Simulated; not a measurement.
Values are calculated unless marked as measured or tabulated.
Mo2+, 40 electrons, occupied as [Kr] 4d4.

Level of theory: scalar-relativistic Kohn-Sham, r2SCAN, spin-unpolarised, spherical densities, finite nucleus; meta-GGA in the generalised Kohn-Sham scheme; Fermi nuclear charge, rms radius 4.4091 fm (a radial shooting solver on a logarithmic mesh with Libxc functionals).

Energy parts (hartree):
part                       energy
total                 -4048.32372
kinetic                4174.27230
electron-nucleus      -9729.21142
Hartree                1630.02882
exchange-correlation   -123.41341

Orbitals (lengths in bohr, moments of r in powers of bohr; <r^-3> diverges for s and p1/2; r(max) is where P^2 peaks; r(90%) holds 90 % of the orbital's charge):
| orbital | occ. | eigenvalue (hartree) | <r^-3> | r(max) | r(90%) | <r^2> |
|---|---|---|---|---|---|---|
| 1s | 2 | -730.7447 | - | 0.02287 | 0.0630 | 0.001670 |
| 2s | 2 | -104.2432 | - | 0.1295 | 0.237 | 0.02782 |
| 2p | 6 | -93.17015 | 2552 | 0.1036 | 0.218 | 0.02193 |
| 3s | 2 | -18.50954 | - | 0.3830 | 0.632 | 0.2097 |
| 3p | 6 | -14.84500 | 425.7 | 0.3769 | 0.649 | 0.2151 |
| 3d | 10 | -8.90156 | 56.26 | 0.3235 | 0.663 | 0.2074 |
| 4s | 2 | -3.10821 | - | 0.9902 | 1.61 | 1.390 |
| 4p | 6 | -2.12620 | 60.06 | 1.070 | 1.82 | 1.730 |
| 4d | 4 | -0.75847 | 4.399 | 1.342 | 2.70 | 3.512 |
| 5s | 0 | -0.62500 | - | 2.643 | 4.27 | 9.816 |
| 5p | 0 | -0.43961 | 6.547 | 3.173 | 5.19 | 14.39 |

The highest occupied level is 4d at -20.639 eV. The electron density at the nucleus is 9.262e+04 e/bohr^3 (large components only). Summed over all electrons, <r^2> = 31.18 bohr^2, which gives a Langevin (diamagnetic) susceptibility term of -24.7 x 10^-6 cm^3/mol. For comparison, the ionisation energy in NIST's Atomic Spectra Database is 27.1 eV (semi-empirical). In exact Kohn-Sham theory the highest level is minus the ionisation energy, but local and semilocal functionals leave it too shallow, through self-interaction and a potential that decays too fast; potentials with the right tail come closer.

Beside tabulated values, note that spin-unpolarised runs miss the spin-polarisation part of the exchange energy of open shells.

Timing: the run behind this took 0.13 s of wall time on one thread (processor not recorded).
